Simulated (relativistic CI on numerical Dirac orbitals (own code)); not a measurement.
**Line list: Forbidden lines, Lr⁷⁵⁺**

Calculated at this level of theory: Dirac-Coulomb-Breit CI, KLI orbitals optimised for each configuration, model QED (radiative potential, 1s self-energy scaled to tabulated hydrogen-like ionisation energies), unscaled Slater integrals (own radial code, finite nucleus).

CI space (outside the closed core [Ne]): 3s2.3p6.3d10, 3s2.3p6.3d9.4s, 3s2.3p6.3d9.4p, 3s2.3p6.3d9.4d, 3s2.3p5.3d10.4s, 3s2.3p6.3d9.4f, 3s2.3p6.3d8.4s2, 3s2.3p5.3d10.4p, 3s2.3p6.3d8.4s.4p, 3s2.3p5.3d10.4d, 3s2.3p6.3d8.4s.4d, 3s2.3p6.3d9.5s, 3s2.3p6.3d8.4p2, 3s2.3p5.3d9.4s2, 3s2.3p5.3d10.4f, 3s.3p6.3d10.4s. Levels of other configurations are missing.

| λ vac (Å) | Lower | Upper | Type | A (s⁻¹) | log gf |
| --- | --- | --- | --- | --- | --- |
| 1.6633 | 3s2.3p6.3d10 1S_0 [1] | 3s2.3p5.3d10.4f 3F_2 [133] | E2 | 6.54e+12 | -1.87 |
| 2.1396 | 3s2.3p6.3d10 1S_0 [1] | 3s2.3p5.3d10.4f 1D_2 [79] | E2 | 6.73e+12 | -1.64 |
| 2.1581 | 3s2.3p6.3d10 1S_0 [1] | 3s2.3p5.3d10.4f 3D_2 [74] | E2 | 1.77e+11 | -3.21 |
| 2.4135 | 3s2.3p6.3d10 1S_0 [1] | 3s2.3p5.3d10.4p 3P_2 [56] | E2 | 3.93e+11 | -2.77 |
| 2.5363 | 3s2.3p6.3d10 1S_0 [1] | 3s2.3p6.3d9.4d 3D_2 [49] | E2 | 9.26e+10 | -3.35 |
| 2.7131 | 3s2.3p6.3d10 1S_0 [1] | 3s2.3p6.3d9.4d 1D_2 [29] | E2 | 3.50e+11 | -2.71 |
| 2.7412 | 3s2.3p6.3d10 1S_0 [1] | 3s2.3p5.3d10.4p 3D_2 [23] | E2 | 2.90e+11 | -2.79 |
| 3.2710 | 3s2.3p6.3d9.4s 1D_2 [3] | 3s2.3p6.3d8.4s2 1G_4 [111] | E2 | 5.16e+10 | -3.13 |
| 3.2728 | 3s2.3p6.3d9.4s 3D_3 [2] | 3s2.3p6.3d8.4s2 3P_2 [110] | E2 | 5.95e+10 | -3.32 |
| 3.2784 | 3s2.3p6.3d9.4p 3F°_3 [5] | 3s2.3p6.3d8.4s.4p 3H°_5 [126] | E2 | 5.95e+10 | -2.98 |
| 3.2797 | 3s2.3p6.3d9.4s 3D_2 [7] | 3s2.3p6.3d8.4s2 3F_2 [136] | E2 | 1.03e+11 | -3.08 |
| 3.2861 | 3s2.3p6.3d9.4s 3D_3 [2] | 3s2.3p6.3d8.4s2 3F_3 [107] | E2 | 4.28e+10 | -3.31 |
| 3.3212 | 3s2.3p6.3d10 1S_0 [1] | 3s2.3p6.3d9.4s 3D_2 [7] | E2 | 5.63e+10 | -3.33 |
| 3.5729 | 3s2.3p6.3d9.4s 3D_2 [7] | 3s2.3p6.3d8.4s2 1G_4 [111] | E2 | 6.23e+10 | -2.97 |
| 3.5782 | 3s2.3p6.3d9.4s 1D_2 [3] | 3s2.3p6.3d8.4s2 1D_2 [93] | E2 | 9.78e+10 | -3.03 |
| 3.5904 | 3s2.3p6.3d9.4s 3D_3 [2] | 3s2.3p6.3d8.4s2 3F_4 [92] | E2 | 8.26e+10 | -2.84 |
| 3.5939 | 3s2.3p6.3d9.4s 1D_2 [3] | 3s2.3p6.3d8.4s2 3F_4 [92] | E2 | 3.77e+10 | -3.18 |
| 3.5982 | 3s2.3p6.3d9.4p 3P°_2 [4] | 3s2.3p6.3d8.4s.4p 3D°_3 [99] | E2 | 1.01e+11 | -2.86 |
| 3.6004 | 3s2.3p6.3d9.4p 3F°_3 [5] | 3s2.3p6.3d8.4s.4p 3F°_4 [98] | E2 | 9.02e+10 | -2.80 |
| 3.6329 | 3s2.3p6.3d10 1S_0 [1] | 3s2.3p6.3d9.4s 1D_2 [3] | E2 | 7.15e+10 | -3.15 |

Terms are leading LS components. Brackets give the number of a level in order of energy, since labels repeat. The list gives strong lines, with weight on those to low levels, among the lowest 200 of 455 levels, so that lines to higher ones, which can be the strongest, are missing. Levels whose partners in the same complex of configurations lie outside the list can be far off, and so can their lines. Rates are taken at the computed energies, electric ones in the length gauge.

At this charge energies of transitions that change n are usually good to better than 1 %, and those within a shell (Δn = 0) to a few per cent.

LS names give the leading component of a level, which can be under half, so a name can repeat, a term be missing and a line seem to break the LS rules.

Timing: the calculation behind this took 1.1 s (wall time) on one thread (processor not recorded).
